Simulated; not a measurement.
`[SiH3]B1NC1[SeH]` + PH₃ → `P[SeH]` + `[SiH3]B1CN1`  (ligand exchange at the Se–C bond)

Program: an electronic-structure code. Geometries: PBE0-D4/def2-TZVP. ΔE: electronic, gas phase. CCSD(T)/CBS is the MP2 limit (def2-TZVPP, def2-QZVPP) plus CCSD(T) − MP2 in def2-TZVPP, frozen cores. This one scheme is used for every species. DFT in def2-TZVPP. For Se outer-core shells are correlated without core-valence functions, which leaves a few kJ/mol of doubt a bond. Scalar relativity is left out up to krypton. Each species was taken in one conformer, which may not be the lowest.

Question: Is it downhill or uphill in electronic energy at CCSD(T)/CBS, and by how much? (Best estimate.)

Answer: Computed: Downhill: ΔE = -46.4 kJ/mol.

Question: What do these levels give: r2SCAN0-D4, BHLYP-D4, B2PLYP, MP2/def2-SVP, CCSD/def2-SVP, HF/def2-QZVPP? (Best estimate.)

Answer: the program gave: r2SCAN0-D4 -50.6, BHLYP-D4 -50.2, B2PLYP -47.7, MP2/def2-SVP -36.0, CCSD/def2-SVP -39.5, HF/def2-QZVPP -56.0 kJ/mol.

Question: What do rigid-rotor, harmonic-oscillator terms from PBE0-D4/def2-TZVP frequencies (298.15 K, 1 bar) make of the CCSD(T)/CBS value? (Best estimate.)

Answer: Computed: ΔZPE = +9.7 kJ/mol, ΔH = -38.5 kJ/mol, ΔS = 14 J/(mol·K), ΔG = -42.8 kJ/mol.

Largest T1 diagnostic among the species: 0.014.

In def2-TZVPP, CCSD(T) changes the Hartree–Fock value by +14.9 kJ/mol (the triples alone add +2.4 kJ/mol) and MP2 changes it by +15.1 kJ/mol. From BLYP to BHLYP (50 % exact exchange), in def2-TZVPP and without D4, ΔE moves by −3.3 kJ/mol.

Wall times of runs on species here (4 to 11 atoms): CCSD(T)/def2-SVP single point (4 runs), 0.2 to 5.5 s each; r2SCAN0-D4/def2-TZVPP single point (4 runs), 1.4 to 5.5 s each; PBE0-D4/def2-TZVP relaxation (4 runs), 2.5 to 41 s each; PBE0-D4/def2-TZVP vibrational analysis (4 runs), 8.5 s to 2.4 min each. They ran on 2 to 4 threads of Arm Neoverse V1 or Intel Xeon Platinum 8259CL (where recorded). Some hosts were shared with other jobs. The program was a development build.
